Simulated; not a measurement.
Reactions of C2H9NOSi, SMILES `COC(N)[SiH3]`.

Computed with an electronic-structure code on PBE0-D4/def2-TZVP structures; ΔE is electronic, products minus reactants. CCSD(T)/CBS is the MP2 limit (def2-TZVPP, def2-QZVPP) plus CCSD(T) − MP2 in def2-TZVPP, frozen cores. This one scheme is used for every species, atoms too. Functionals use def2-TZVPP. No spin–orbit coupling; open shells (•) take unrestricted orbitals. Spin–orbit coupling would lower the free atoms: a little for C, O, Si. One conformer a species, not always the lowest.

| reaction | MP2/CBS(def2) (eV) | PBE0-D4 (eV) |
| --- | --- | --- |
| `COC(N)[SiH3]` + BH₃ → `BC([SiH3])OC` + NH₃ | -0.83 | -0.90 |
| `COC(N)[SiH3]` + H₂O → `COC(N)O` + SiH₄ | 0.12 | 0.01 |
| `COC(N)[SiH3]` → `NCOC[SiH3]` | -0.09 | -0.09 |
| `COC(N)[SiH3]` + `[CH3][AlH][OH]` → `[CH3][AlH][O][SiH3]` + `COCN` | -1.44 | -1.34 |
| `COC(N)[SiH3]` + H–F → `NC(F)[SiH3]` + CH₃OH | 0.07 | -0.06 |
| `COC(N)[SiH3]` → 2 C• + 9 H• + N• + O• + Si• | 51.38 | 50.88 |
| `COC(N)[SiH3]` + `OC[SiH2]O` → `OC[SiH2]O[SiH3]` + `COCN` | -1.47 | -1.35 |
| `COC(N)[SiH3]` + `C#CCC` → `C#CCC[SiH3]` + `COCN` | -0.21 | -0.20 |

(1) Give the CCSD(T)/CBS values in the same order. (Estimate.)

Largest T1 diagnostic: 0.013, for `BC([SiH3])OC`.

## Answers

(1) Computed: -0.81, 0.06, -0.09, -1.43, 0.01, 50.97, -1.45, -0.20 eV.

Wall times of runs on species here (2 to 14 atoms): PBE0-D4/def2-TZVPP single point (18 runs), 0.15 to 6 s each on 2 to 4 threads; CCSD(T)/def2-TZVPP single point (18 runs), 0.25 s to 5.7 min each on 2 to 4 threads, plus one NVIDIA H100 GPU for one of the runs. They ran on various AMD EPYC, Arm Neoverse and Intel Xeon processors (where recorded). Some hosts and some GPUs were shared with other jobs. The program was a development build.
